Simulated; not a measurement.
Reactions of CH₆OSSi, SMILES `OC[SiH2]S`.

Isolated molecules relaxed with PBE0-D4/def2-TZVP; ΔE leaves out vibrations. CCSD(T)/CBS adds triple-zeta CCSD(T) − MP2 to the extrapolated MP2 energy (def2 sets, frozen cores). This one scheme is used for every species. Functionals use def2-TZVPP. Elements past krypton have def2 core potentials. For Te outer-core shells are correlated without core-valence functions, which leaves a few kJ/mol of doubt a bond. One conformer a species, not always the lowest.

| reaction | PBE0-D4 (kJ/mol) |
| --- | --- |
| `OC[SiH2]S` + `CNC` → `CN(C)[SiH2]S` + CH₃OH | -69 |
| `OC[SiH2]S` + `O[SiH3]` → `[SiH3]O[SiH2]S` + CH₃OH | -122 |
| `OC[SiH2]S` + H₂Te → `OC[SiH2][TeH]` + H₂S | 1 |
| `OC[SiH2]S` + `CBN` → `CBNCO` + `[SiH3]S` | 24 |
| `OC[SiH2]S` + `NC[TeH]` → `OC[SiH2][TeH]` + `NCS` | 11 |
| `OC[SiH2]S` → `C[SiH](O)S` | -213 |
| `OC[SiH2]S` + `F[SiH2]O[SiH3]` → `F[SiH2][SiH2]S` + `OCO[SiH3]` | 161 |
| `OC[SiH2]S` → `[SiH3]OCS` | 12 |
| `OC[SiH2]S` + `[NH2][AlH][CH]=S` → `[NH2][AlH][SiH2]S` + `OCC=S` | -29 |
| `OC[SiH2]S` → `CO[SiH2]S` | -99 |

Give the CCSD(T)/CBS values in the same order. (Estimate.)

The program gave: -73, -130, 1, 25, 17, -221, 184, 4, -6, -106 kJ/mol.

Largest T1 diagnostic: 0.016, for `OCC=S`.

Wall times of runs on species here: PBE0-D4/def2-TZVP vibrational analysis (20 runs), 1.5 s to 2.8 min each. They ran on 2 to 4 threads of various AMD EPYC, Arm Neoverse and Intel Xeon processors (where recorded), plus one NVIDIA H100 GPU for one of the runs. Some shared hosts and GPUs; development build.
